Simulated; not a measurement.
Values are calculated unless marked as measured or tabulated.
All-electron atom: Cf18+ in [Hg]. Code: a radial shooting solver on a logarithmic mesh with Libxc functionals. Model: non-relativistic Kohn-Sham, PBE, spin-unpolarised, spherical densities, point nucleus; relativity is left out, which matters for an element this heavy.

Normalised radial functions P(r) = r R(r), r in bohr:

r,4d,5s,6s
0.001198,0.0001,0.0939,0.0547
0.001373,0.0001,0.1056,0.0616
0.001585,0.0001,0.1194,0.0696
0.001816,0.0002,0.1336,0.0779
0.002097,0.0003,0.1498,0.0874
0.002422,0.0004,0.1672,0.0975
0.002775,0.0006,0.1845,0.1076
0.003205,0.0010,0.2034,0.1186
0.003672,0.0014,0.2214,0.1291
0.00424,0.0021,0.2400,0.1400
0.004897,0.0032,0.2571,0.1499
0.00561,0.0047,0.2708,0.1579
0.006479,0.0071,0.2813,0.1640
0.007423,0.0103,0.2858,0.1666
0.008573,0.0153,0.2826,0.1647
0.009901,0.0226,0.2690,0.1568
0.01134,0.0324,0.2443,0.1423
0.0131,0.0472,0.2033,0.1184
0.01501,0.0668,0.1490,0.0867
0.01733,0.0955,0.0745,0.0432
0.02002,0.1349,-0.0164,-0.0099
0.02293,0.1848,-0.1140,-0.0669
0.02649,0.2540,-0.2230,-0.1304
0.03035,0.3375,-0.3216,-0.1878
0.03505,0.4471,-0.4070,-0.2374
0.04047,0.5784,-0.4556,-0.2653
0.04637,0.7190,-0.4509,-0.2620
0.05355,0.8767,-0.3784,-0.2188
0.06185,1.0275,-0.2307,-0.1316
0.07085,1.1419,-0.0305,-0.0140
0.08183,1.2030,0.2180,0.1311
0.09375,1.1726,0.4430,0.2614
0.1083,1.0155,0.6099,0.3557
0.125,0.7098,0.6405,0.3678
0.1433,0.2872,0.5065,0.2823
0.1654,-0.2677,0.1959,0.0933
0.1895,-0.8316,-0.2000,-0.1411
0.2189,-1.3816,-0.6138,-0.3761
0.2528,-1.7878,-0.8798,-0.5082
0.2896,-1.9735,-0.8856,-0.4730
0.3345,-1.9370,-0.5889,-0.2490
0.3832,-1.7107,-0.0743,0.0888
0.4426,-1.3422,0.5747,0.4613
0.5111,-0.9366,1.1435,0.6984
0.5856,-0.5950,1.4641,0.6880
0.6763,-0.3226,1.5091,0.3964
0.7748,-0.1577,1.3100,-0.0734
0.8948,-0.0628,0.9583,-0.6156
1.033,-0.0207,0.5939,-1.0210
1.184,-0.0060,0.3225,-1.1666
1.367,-0.0013,0.1407,-1.0605
1.567,-0.0002,0.0531,-0.7993
1.809,0.0000,0.0150,-0.4854
2.089,0.0000,0.0033,-0.2371
2.394,0.0000,0.0006,-0.0967
2.765,0.0000,0.0001,-0.0289
3.167,0.0000,0.0000,-0.0070
3.658,0.0000,0.0000,-0.0011

4d: eigenvalue -1312.6 eV, 1 radial node at r = 0.155 bohr, <r> = 0.328 bohr, 90 % of the charge inside 0.481 bohr. 5s: eigenvalue -651.67 eV, 4 radial nodes at r = 0.0195, 0.0722, 0.177, 0.390 bohr, <r> = 0.663 bohr, 90 % of the charge inside 0.926 bohr. 6s: eigenvalue -326.15 eV, 5 radial nodes at r = 0.0195, 0.0719, 0.175, 0.371, 0.760 bohr, <r> = 1.20 bohr, 90 % of the charge inside 1.65 bohr.

Time and hardware: the calculation behind this needed 0.13 s (wall time) on one thread (processor not recorded).
